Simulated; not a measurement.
Neutral berkelium inside a hard spherical wall (all orbitals vanish at R), configuration held at [Rn] 5f9 7s2 and not refilled when levels cross. All-electron calculation, scalar-relativistic Kohn-Sham, PBE, spin-unpolarised, spherical densities, finite nucleus; Fermi nuclear charge, rms radius 5.82 fm (estimated from 0.836 A^(1/3) + 0.57 fm). Program: a radial shooting solver on a logarithmic mesh with Libxc functionals. Eigenvalues in eV, with the zero of energy where the potential of the charges vanishes at infinity; a dash marks a level that is unbound or too diffuse for the functional's potential to be trusted. A positive occupied level is held by the wall or, in an anion where self-interaction has pushed it up, behind a barrier. The pressure on the wall is -dE/dV.

| R (bohr) | E (hartree) | kinetic (hartree) | e(6s) | e(6p) | e(7s) | e(5f) | e(6d, empty) | e(7p, empty) | pressure (GPa) |
|---|---|---|---|---|---|---|---|---|---|
| free | -32048.1188 | 38540.850 | -54.274 | -23.757 | -3.930 | -3.602 | -0.907 | -0.898 | 0 |
| 20 | -32048.1188 | 38540.850 | -54.274 | -23.757 | -3.930 | -3.602 | -0.907 | -0.896 | < 0.0001 |
| 15 | -32048.1188 | 38540.850 | -54.272 | -23.755 | -3.929 | -3.600 | -0.902 | -0.871 | 0.000131 |
| 12 | -32048.1185 | 38540.854 | -54.248 | -23.732 | -3.910 | -3.577 | -0.867 | -0.755 | 0.00455 |
| 8 | -32048.1043 | 38540.962 | -53.715 | -23.207 | -3.409 | -3.053 | -0.271 | 0.540 | 0.508 |
| 7 | -32048.0809 | 38541.101 | -53.192 | -22.699 | -2.814 | -2.539 | 0.313 | 1.775 | 1.74 |
| 4 | -32047.2239 | 38544.956 | -46.541 | -16.532 | 10.317 | 4.336 | 9.138 | 23.622 | 168 |
| 2.5 | -32038.6003 | 38579.847 | -20.473 | 12.585 | 90.024 | 33.859 | 52.295 | 127.78 | 6880 |
| 2 | -32020.9528 | 38643.634 | 15.558 | 58.682 | 208.11 | 69.913 | 116.57 | 267.24 | 36300 |

Timing: 9 timed runs behind this took 0.17 to 0.22 s of wall time each (median 0.2 s), on one thread (processor not recorded).
